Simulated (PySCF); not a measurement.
# [Fe(CN)4]2- by CASSCF and spin-orbit coupling

The complex [Fe(CN)4]2- (charge -2) contains Fe(II), shell d6. The structure is a model geometry with rigid ligands and bond lengths from ionic radii, not a minimum; coordination tetrahedral, point group Td, metal–donor distances 1.89 Å.

```
9

Fe    0.000    0.000    0.000
C     1.091    1.091    1.091
N     1.764    1.764    1.764
C    -1.091   -1.091    1.091
N    -1.764   -1.764    1.764
C    -1.091    1.091   -1.091
N    -1.764    1.764   -1.764
C     1.091   -1.091   -1.091
N     1.764   -1.764   -1.764
```

Method (PySCF 2.14, density fitting): CASSCF(6,5) with orbitals averaged over all microstates of the shell, strongly contracted NEVPT2 on the averaged canonical orbitals; basis x2c-TZVPall on the metal, x2c-SVPall elsewhere; spin-free X2C; IEF-PCM water; spin-orbit coupling by state interaction with the mean-field operator over all roots.

## Spin-free states

```json
{"2S+1": "5", "deg.": "2", "symmetry": "5E", "free-ion term": "5D 1.00", "CASSCF / cm⁻¹": "0", "NEVPT2 / cm⁻¹": "0", "f(ED)": "–", "occupations": "1.5 1.5 1.0 1.0 1.0"}
{"2S+1": "5", "deg.": "3", "symmetry": "5T2", "free-ion term": "5D 1.00", "CASSCF / cm⁻¹": "6017", "NEVPT2 / cm⁻¹": "8227", "f(ED)": "1.4e-03", "occupations": "1.0 1.0 1.3 1.3 1.3"}
{"2S+1": "3", "deg.": "3", "symmetry": "3T1", "free-ion term": "3H 0.55", "CASSCF / cm⁻¹": "14643", "NEVPT2 / cm⁻¹": "10391", "f(ED)": "–", "occupations": "1.9 1.9 0.7 0.7 0.7"}
{"2S+1": "3", "deg.": "3", "symmetry": "3T1", "free-ion term": "3P 0.40", "CASSCF / cm⁻¹": "19816", "NEVPT2 / cm⁻¹": "17444", "f(ED)": "–", "occupations": "1.5 1.5 1.0 1.0 1.0"}
{"2S+1": "3", "deg.": "2", "symmetry": "3E", "free-ion term": "3H 0.95", "CASSCF / cm⁻¹": "19670", "NEVPT2 / cm⁻¹": "18450", "f(ED)": "–", "occupations": "1.5 1.5 1.0 1.0 1.0"}
{"2S+1": "3", "deg.": "3", "symmetry": "3T2", "free-ion term": "3H 0.47", "CASSCF / cm⁻¹": "20439", "NEVPT2 / cm⁻¹": "18568", "f(ED)": "–", "occupations": "1.5 1.5 1.0 1.0 1.0"}
{"2S+1": "1", "deg.": "2", "symmetry": "1E", "free-ion term": "1I 0.76", "CASSCF / cm⁻¹": "24402", "NEVPT2 / cm⁻¹": "19601", "f(ED)": "–", "occupations": "1.9 1.9 0.8 0.8 0.8"}
{"2S+1": "1", "deg.": "3", "symmetry": "1T2", "free-ion term": "1I 0.51", "CASSCF / cm⁻¹": "25109", "NEVPT2 / cm⁻¹": "20297", "f(ED)": "–", "occupations": "1.9 1.9 0.8 0.8 0.8"}
{"2S+1": "3", "deg.": "1", "symmetry": "3A2", "free-ion term": "3F 1.00", "CASSCF / cm⁻¹": "23806", "NEVPT2 / cm⁻¹": "21129", "f(ED)": "–", "occupations": "1.4 1.4 1.1 1.1 1.1"}
{"2S+1": "3", "deg.": "1", "symmetry": "3A1", "free-ion term": "3G 1.00", "CASSCF / cm⁻¹": "24397", "NEVPT2 / cm⁻¹": "21600", "f(ED)": "–", "occupations": "1.5 1.5 1.0 1.0 1.0"}
{"2S+1": "3", "deg.": "2", "symmetry": "3E", "free-ion term": "3G 0.89", "CASSCF / cm⁻¹": "26415", "NEVPT2 / cm⁻¹": "24875", "f(ED)": "–", "occupations": "1.3 1.3 1.1 1.1 1.1"}
{"2S+1": "1", "deg.": "1", "symmetry": "1A1", "free-ion term": "1G 0.42", "CASSCF / cm⁻¹": "29865", "NEVPT2 / cm⁻¹": "26161", "f(ED)": "–", "occupations": "1.6 1.6 0.9 0.9 0.9"}
{"2S+1": "3", "deg.": "3", "symmetry": "3T1", "free-ion term": "3H 0.73", "CASSCF / cm⁻¹": "26015", "NEVPT2 / cm⁻¹": "26288", "f(ED)": "–", "occupations": "1.1 1.1 1.3 1.3 1.3"}
{"2S+1": "1", "deg.": "3", "symmetry": "1T2", "free-ion term": "1I 0.54", "CASSCF / cm⁻¹": "28908", "NEVPT2 / cm⁻¹": "26546", "f(ED)": "–", "occupations": "1.5 1.5 1.0 1.0 1.0"}
{"2S+1": "3", "deg.": "3", "symmetry": "3T2", "free-ion term": "3H 0.46", "CASSCF / cm⁻¹": "26809", "NEVPT2 / cm⁻¹": "27124", "f(ED)": "–", "occupations": "1.0 1.0 1.3 1.3 1.3"}
```

Only the lowest 15 spin-free levels are listed. Energies are counted from the ground state at NEVPT2 level. Weights follow the labels. f(ED) is the electric-dipole oscillator strength from the ground state at the fixed geometry, without vibronic coupling; occupations, where given, run over the ligand-field orbitals from the lowest.

## Ligand-field fit

| cm⁻¹ | CASSCF |
| --- | --- |
| 10Dq | 7106 |
| B | 959 |
| B, free ion | 1182 |
| C | 3843 |
| C, free ion | 4364 |
| rms of the fit | 498 |

```json
{"orbital": "1", "CASSCF / cm⁻¹": "0", "metal share": "0.97", "main function": "degenerate set"}
{"orbital": "2", "CASSCF / cm⁻¹": "0", "metal share": "0.97", "main function": "degenerate set"}
{"orbital": "3", "CASSCF / cm⁻¹": "7106", "metal share": "0.86", "main function": "degenerate set"}
{"orbital": "4", "CASSCF / cm⁻¹": "7106", "metal share": "0.86", "main function": "degenerate set"}
{"orbital": "5", "CASSCF / cm⁻¹": "7106", "metal share": "0.86", "main function": "degenerate set"}
```

ζ = 364 cm⁻¹, against 412 for the free ion.

## Spin-orbit levels

```tsv
E / cm⁻¹	deg.	make-up
0.0	1	0.99 5E
11.6	3	1.00 5E
23.0	2	1.00 5E
36.5	3	1.00 5E
50.1	1	1.00 5E
8021.5	3	1.00 5T2
8188.2	3	1.00 5T2
8189.3	2	1.00 5T2
8425.8	3	1.00 5T2
8428.5	3	1.00 5T2
8431.7	1	0.99 5T2
10356.4	3	1.00 3T1
10372.6	2	1.00 3T1
10500.7	3	1.00 3T1
10538.8	1	0.99 3T1
17213.2	3	0.99 3T1
17231.8	2	0.99 3T1
17769.8	3	0.99 3T1
18037.5	1	0.99 3T1
18413.5	3	0.56 3E + 0.38 3T2 + 0.05 1T2
18456.0	1	1.00 3T2
18485.8	2	0.85 3T2 + 0.15 1E
18486.7	3	0.99 3E
18517.2	3	0.58 3T2 + 0.42 3E
```

Only the lowest levels are listed: 55 of 210 states.

## Magnetism

The ground state is orbitally degenerate (an E term, whose orbital moment is quenched to first order), so no simple spin Hamiltonian is given. The lowest spin-orbit level is 1-fold; the next lies at 11.6 cm⁻¹. μeff is 5.03 μB at 300 K and 4.53 μB at 10 K; the spin-only value is 4.90 μB.

| T / K | χT / cm³ K mol⁻¹ | μeff / μB |
| --- | --- | --- |
| 2 | 0.780 | 2.50 |
| 5 | 1.802 | 3.80 |
| 10 | 2.570 | 4.53 |
| 20 | 2.960 | 4.87 |
| 30 | 3.061 | 4.95 |
| 50 | 3.117 | 4.99 |
| 75 | 3.135 | 5.01 |
| 100 | 3.141 | 5.01 |
| 150 | 3.147 | 5.02 |
| 200 | 3.152 | 5.02 |
| 250 | 3.157 | 5.02 |
| 300 | 3.161 | 5.03 |

Powder magnetisation at 2 K: 0.35 μB at 0.5 T, 0.69 μB at 1 T, 1.30 μB at 2 T, 1.80 μB at 3 T, 2.51 μB at 5 T, 2.93 μB at 7 T.

The geometry is a model, and the complex may not exist in this form. The ground state is orbitally degenerate in this regular structure, which would distort (Jahn–Teller), so its moment is that of the undistorted model. NEVPT2 lifts 5T2 from 6017 to 8227 cm⁻¹; on the d shell alone such lifts tend to overshoot. Gaps between spin states lean to high spin in this active space.

The job took 18 s on one thread of Arm Neoverse V1 (shared host), with 160 basis functions, launched as `OMP_NUM_THREADS=1 python lf_run.py task.json out`.
